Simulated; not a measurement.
Program: an electronic-structure code. Geometries: PBE0-D4/def2-TZVP. ΔE: electronic, gas phase. CCSD(T)/CBS is the MP2 limit (def2-TZVPP, def2-QZVPP) plus CCSD(T) − MP2 in def2-TZVPP, frozen cores. Elements past krypton have def2 core potentials. For Mo outer-core shells are correlated without core-valence functions, which leaves a few kJ/mol of doubt a bond. Each species was taken in one conformer, which may not be the lowest.

Reaction (redistribution): `C=C1O[SiH]1OC` + `[NH2][Mo](=[S])(=[S])[Cl]` → `C=C1O[SiH]1N` + `C[O][Mo](=[S])(=[S])[Cl]`

```tsv
species	HF/def2-QZVPP energy (Eh)
`C=C1O[SiH]1OC`	-555.89168
`[NH2][Mo](=[S])(=[S])[Cl]`	-1377.90675
`C=C1O[SiH]1N`	-497.00305
`C[O][Mo](=[S])(=[S])[Cl]`	-1436.79355
```

**Question.** Work out ΔE.

**Answer.** ΔE = (-497.00305) + (-1436.79355) − (-555.89168) − (-1377.90675) = 0.00183 Eh = +4.8 kJ/mol. CCSD(T)/CBS gives +0.9 kJ/mol.

Largest T1 diagnostic among the species: 0.024, so the coupled-cluster value is less sure than usual.

From BLYP to BHLYP (50 % exact exchange), in def2-TZVPP and without D4, ΔE moves by +7.3 kJ/mol. At CCSD(T), def2-SVP lies −6.4 kJ/mol from the extrapolated value and def2-TZVPP +0.8 kJ/mol. In def2-TZVPP, CCSD(T) changes the Hartree–Fock value by −3.4 kJ/mol (the triples alone add −3.2 kJ/mol) and MP2 changes it by −5.2 kJ/mol.

Wall-clock times of runs on species here (7 to 12 atoms): PBE0-D4/def2-TZVPP single point (4 runs), 1.9 to 5.5 s each; CCSD(T)/def2-TZVPP single point (4 runs), 71 s to 5.2 min each. They ran on 4 threads of various AMD EPYC, Arm Neoverse and Intel Xeon processors. The hosts were shared with other jobs. The program was a development build.
